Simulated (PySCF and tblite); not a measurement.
Results of a calculation; reference values are marked as such.
System: cyclopropylboronic acid, C₃H₇BO₂, numbered as in [OH:1][B:2]([OH:3])[CH:4]1[CH2:5][CH2:6]1.

Motion: rotation about the B2–O3 bond (torsion O1–B2–O3–H from 0° to 180°, rising). GFN2-xTB gives an electronic barrier of 11.7 kcal/mol and a reaction energy of 3.9 kcal/mol.

(1) What does BHandHLYP/pcSseg-1 + D3(BJ), IEF-PCM methanol give on GFN2-xTB geometries?

Programs: tblite and PySCF.

## Answers

(1) A barrier of 8.6 kcal/mol, 3.0 below the tight-binding barrier (from unrounded values), a reaction energy of 0.9 kcal/mol and, with GFN2-xTB thermal terms, ΔG‡(298 K) = 7.4 kcal/mol and k = 4.6×10⁷ s⁻¹ (2 equivalent paths).

Time and hardware: the calculation behind this (13 atoms in its input) took 35 s of wall time on one thread of Arm Neoverse V2, with a peak memory of 0.72 GiB. The host was shared with other jobs.
